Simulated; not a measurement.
Reactions of CH3BClFO (`COB(F)Cl`).

Calculated with an electronic-structure code (gas phase, PBE0-D4/def2-TZVP geometries, no zero-point term in ΔE). CBS: MP2 limit from def2 TZ/QZ plus the TZ coupled-cluster correction, frozen cores. This one scheme is used for every species, atoms too. Functionals use def2-TZVPP. Open shells (•) are unrestricted, without spin–orbit coupling. Spin–orbit coupling would lower the free atoms: a little for F. Bonds to Br are less sure, by a few kJ/mol each and by 10 to 20 or more in all where they break to atoms, as the def2 sets lack core-valence functions. Scalar relativity is left out up to krypton. Each species was taken in one conformer, which may not be the lowest.

```
                                            reaction  ωB97X-V (eV)  r2SCAN-D4 (eV)  ωB97M-V (eV)  PBE0-D4 (eV)
      `COB(F)Cl` + `O[SiH3]` → `COB(F)O[SiH3]` + HCl         -0.49           -0.46         -0.49         -0.45
                        `COB(F)Cl` → `CO[B]Cl`• + F•          7.34            7.15          7.41          7.15
                 `COB(F)Cl` + H₂O → `COB(O)Cl` + H–F          0.14            0.15          0.13          0.12
              `COB(F)Cl` + `CC` → `CCB(F)Cl` + CH₃OH          1.34            1.38          1.35          1.32
    `COB(F)Cl` + `O[SiH3]` → `FB(Cl)O[SiH3]` + CH₃OH          0.06            0.08          0.07          0.06
                    `COB(F)Cl` → `F[B]Cl`• + `C[O]`•          6.10            5.80          6.20          5.94
                 `COB(F)Cl` + HBr → `COB(F)Br` + HCl          0.12            0.12          0.12          0.11
`COB(F)Cl` + `OC(F)(F)F` → `FB(Cl)OC(F)(F)F` + CH₃OH          0.38            0.39          0.38          0.40
              `COB(F)Cl` + CH₃OH → `COB(Cl)OC` + H–F          0.10            0.12          0.09          0.09
                     `COB(F)Cl` + H₂ → `COBCl` + H–F          1.21            1.30          1.23          1.18
```

(1) Give the CCSD(T)/CBS values in the same order. (Best estimate.)

Largest T1 diagnostic: 0.019, for `C[O]`•.

## Answers

(1) The calculation gave: -0.51, 7.38, 0.11, 1.34, 0.06, 6.25, 0.07, 0.38, 0.03, 1.14 eV.

Wall times of runs on species here (2 to 12 atoms): PBE0-D4/def2-TZVPP single point (21 runs), 0.05 to 10 s each on 2 to 4 threads; wB97X-V/def2-TZVPP single point (21 runs), 0.15 to 32 s each on 2 to 4 threads; wB97M-V/def2-TZVPP single point (21 runs), 0.15 to 28 s each on 2 to 4 threads; PBE0-D4/def2-TZVP vibrational analysis (20 runs), 0.15 s to 3.7 min each on 2 to 4 threads, plus one NVIDIA H100 GPU for one of the runs. They ran on various AMD EPYC and Arm Neoverse processors (where recorded). Some hosts and some GPUs were shared, and the program was a development build.
